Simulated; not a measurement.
# One elementary step

Start structure (CH6GaNO, singlet), relaxed at PBE0-D4/def2-TZVP:

```json
{"atom": "Ga1", "x (Å)": "-0.8557", "y (Å)": "-0.2804", "z (Å)": "0.2773"}
{"atom": "O2", "x (Å)": "0.6998", "y (Å)": "0.2466", "z (Å)": "-0.4211"}
{"atom": "C3", "x (Å)": "1.8377", "y (Å)": "0.5089", "z (Å)": "0.3523"}
{"atom": "N4", "x (Å)": "-2.1306", "y (Å)": "-0.5342", "z (Å)": "-0.9727"}
{"atom": "H5", "x (Å)": "-1.9678", "y (Å)": "-0.3915", "z (Å)": "-1.9543"}
{"atom": "H6", "x (Å)": "-1.0170", "y (Å)": "-0.4769", "z (Å)": "1.8095"}
{"atom": "H7", "x (Å)": "1.6790", "y (Å)": "0.3552", "z (Å)": "1.4294"}
{"atom": "H8", "x (Å)": "2.6633", "y (Å)": "-0.1433", "z (Å)": "0.0434"}
{"atom": "H9", "x (Å)": "2.1603", "y (Å)": "1.5472", "z (Å)": "0.2105"}
{"atom": "H10", "x (Å)": "-3.0689", "y (Å)": "-0.8317", "z (Å)": "-0.7743"}
```

The step: CH₆GaNO ([CH3][O][GaH][NH2]) → GaNH₂ ([NH][GaH]) + CH₄O ([CH3][OH]) (still joined by a long Ga–O bond); bonds formed: O2–H5; bonds broken: N4–H5; bonds weakened to dative contacts: Ga1–O2. Program: an electronic-structure code. Basis: def2-TZVPP and def2-QZVPP. Cores are frozen in the correlated methods. Filled d shells of the heavier atoms are correlated. The def2 sets are not built for correlating such inner shells, so the correlated values are less sure here. Extrapolation: Hartree–Fock as exp(−7.88 √X), correlation as X^−2.97. Energies below are by CCSD(T) at an estimated basis limit (MP2 extrapolated from triple and quadruple zeta, plus CCSD(T) − MP2 in triple zeta).

What are the electronic barrier and the energy of the step, from the start structure to the end structure? (Judge from chemistry; the value comes from the calculation.)

By the calculation: Barrier 2.267 eV; step energy 2.142 eV (uphill); reverse barrier, their difference, 0.125 eV. Barrier and step energy count from the start structure, the reverse barrier from the end structure.

The saddle point: One imaginary mode of 748i cm⁻¹.
| pair | start (Å) | saddle (Å) | end (Å) |
| --- | --- | --- | --- |
| O2–H5 | 3.14 | 1.11 | 1.00 |
| Ga1–O2 | 1.78 | 2.04 | 2.12 |
| N4–H5 | 1.01 | 1.45 | 1.81 |

Zero-point energy (harmonic, PBE0-D4): ZPE is 2.002 eV at the start and 1.917 eV at the saddle, so the barrier goes from 2.267 to 2.182 eV.

First-order rate constant out of the start structure at 298 K by transition-state theory, with harmonic vibrational free energies alone and no tunnelling: ΔA‡ = 2.224 eV, so k = (kB T/h) exp(−ΔA‡/kB T) ≈ 10^-25 s⁻¹ (an order of magnitude at best: rotation, the number of equivalent paths and anharmonicity are left out).

The T1 diagnostic stays at or below 0.018.

Labels in which every atom is bracketed show which atoms are joined, not bond orders.

For scale, one of the runs: CCSD(T)/def2-TZVPP, 225 basis functions (an equivalent command: `dft run in.yaml --threads 4`). Hardware: 4 CPU threads, shared host. Wall time 70 s; peak host memory 3.8 GiB.
